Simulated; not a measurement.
Reactions of `C=NB(C)F`.

Isolated molecules relaxed with PBE0-D4/def2-TZVP; ΔE leaves out vibrations. CCSD(T)/CBS adds triple-zeta CCSD(T) − MP2 to the extrapolated MP2 energy (def2 sets, frozen cores). This one scheme is used for every species. DFT in def2-TZVPP. One conformer a species, not always the lowest. Close contacts that the SMILES don't draw, and that count in the energies: Al···F 2.01 Å in `CB(F)[NH][AlH2]`.

```tsv
reaction	ωB97X-V (kcal/mol)	ωB97M-V (kcal/mol)	CCSD(T)/CBS(def2) (kcal/mol)
`C=NB(C)F` + `BNC` → `BN(C)B(C)F` + `C=N`	-1.8	-1.7	-2.9
`C=NB(C)F` + SiH₄ → `C=NB(C)[SiH3]` + H–F	33.0	33.3	30.0
`C=NB(C)F` + H₂O → `C=NB(O)F` + CH₄	-28.3	-28.3	-27.4
`C=NB(C)F` + `O[SiH3]` → `CB(F)O[SiH3]` + `C=N`	-16.0	-15.8	-16.4
`C=NB(C)F` + `CCO` → `CCOB(C)F` + `C=N`	-17.0	-16.8	-17.4
`C=NB(C)F` + H–F → `C=NB(F)F` + CH₄	-32.6	-32.5	-31.0
`C=NB(C)F` + `[NH2][AlH2]` → `CB(F)[NH][AlH2]` + `C=N`	-9.1	-9.3	-10.2
`C=NB(C)F` + SiH₄ → `C=NB(F)[SiH3]` + CH₄	4.3	5.0	4.2
`C=NB(C)F` + `NCSS` → `CNCSS` + `C=NBF`	17.3	18.1	17.8
`C=NB(C)F` + H₂ → `C=NBF` + CH₄	-4.9	-4.6	-4.6
```

Largest T1 diagnostic: 0.015, for `C=NB(C)[SiH3]`.

Wall-clock times of runs on species here: PBE0-D4/def2-TZVP vibrational analysis (18 runs), 0.15 s to 4.3 min each. They ran on 2 to 4 threads of various AMD EPYC and Arm Neoverse processors (where recorded). Some shared hosts; development build.
